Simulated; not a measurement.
Reactions of CH6FOSbSi (`C[O][Sb]([F])[SiH3]`).

Gas-phase electronic energies from the program, PBE0-D4/def2-TZVP geometries. CCSD(T)/CBS is the MP2 limit (def2-TZVPP, def2-QZVPP) plus CCSD(T) − MP2 in def2-TZVPP, frozen cores. This one scheme is used for every species. Functionals use def2-TZVPP. Triplets are unrestricted, without spin–orbit coupling. Elements past krypton have def2 core potentials. For Sb outer-core shells are correlated without core-valence functions, which leaves a few kJ/mol of doubt a bond. One conformer a species, not always the lowest.

```json
{"reaction": "`C[O][Sb]([F])[SiH3]` + H–F → `C[O][Sb]([F])[F]` + SiH₄", "PBE0-D4 (kJ/mol)": "-70", "ωB97M-V (kJ/mol)": "-89", "CCSD(T)/CBS(def2) (kJ/mol)": "-80"}
{"reaction": "`C[O][Sb]([F])[SiH3]` + SiH₄ → `[F][Sb]([SiH3])[SiH3]` + CH₃OH", "PBE0-D4 (kJ/mol)": "-19", "ωB97M-V (kJ/mol)": "-4", "CCSD(T)/CBS(def2) (kJ/mol)": "-4"}
{"reaction": "`C[O][Sb]([F])[SiH3]` + H₂ → `[F][SbH][SiH3]` + CH₃OH", "PBE0-D4 (kJ/mol)": "1", "ωB97M-V (kJ/mol)": "6", "CCSD(T)/CBS(def2) (kJ/mol)": "13"}
{"reaction": "`C[O][Sb]([F])[SiH3]` → `C[O][SbH][F]` + `[SiH2]`", "PBE0-D4 (kJ/mol)": "269", "ωB97M-V (kJ/mol)": "244", "CCSD(T)/CBS(def2) (kJ/mol)": "254"}
{"reaction": "`C[O][Sb]([F])[SiH3]` + H₂O → `[OH][Sb]([F])[SiH3]` + CH₃OH", "PBE0-D4 (kJ/mol)": "-1", "ωB97M-V (kJ/mol)": "-1", "CCSD(T)/CBS(def2) (kJ/mol)": "6"}
{"reaction": "`C[O][Sb]([F])[SiH3]` + H₂ → `C[O][SbH][SiH3]` + H–F", "PBE0-D4 (kJ/mol)": "33", "ωB97M-V (kJ/mol)": "42", "CCSD(T)/CBS(def2) (kJ/mol)": "38"}
{"reaction": "`C[O][Sb]([F])[SiH3]` → `[CH2]` (triplet) + `[OH][Sb]([F])[SiH3]`", "PBE0-D4 (kJ/mol)": "377", "ωB97M-V (kJ/mol)": "382", "CCSD(T)/CBS(def2) (kJ/mol)": "381"}
{"reaction": "`C[O][Sb]([F])[SiH3]` + `[AlH2][NH][SiH3]` → `[AlH2][N]([SiH3])[SiH3]` + `C[O][SbH][F]`", "PBE0-D4 (kJ/mol)": "-27", "ωB97M-V (kJ/mol)": "-40", "CCSD(T)/CBS(def2) (kJ/mol)": "-36"}
{"reaction": "`C[O][Sb]([F])[SiH3]` + `FC1NCO1` → `CN1COC1F` + `[OH][Sb]([F])[SiH3]`", "PBE0-D4 (kJ/mol)": "-38", "ωB97M-V (kJ/mol)": "-39", "CCSD(T)/CBS(def2) (kJ/mol)": "-38"}
{"reaction": "`C[O][Sb]([F])[SiH3]` + H₂ → `C[O][SbH][F]` + SiH₄", "PBE0-D4 (kJ/mol)": "1", "ωB97M-V (kJ/mol)": "-9", "CCSD(T)/CBS(def2) (kJ/mol)": "-2"}
```

Largest T1 diagnostic: 0.015, for `[OH][Sb]([F])[SiH3]`.

Wall-clock times of runs on species here (2 to 12 atoms): PBE0-D4/def2-TZVPP single point (18 runs), 0.05 to 6.5 s each; B97M-V/def2-TZVPP single point (17 runs), 0.15 to 15 s each; PBE0-D4/def2-TZVP relaxation (18 runs), 0.15 to 68 s each; PBE0-D4/def2-TZVP vibrational analysis (17 runs), 0.15 s to 6 min each. They ran on 2 to 4 threads of various AMD EPYC, Arm Neoverse and Intel Xeon processors (where recorded). Some hosts were shared, and the program was a development build.
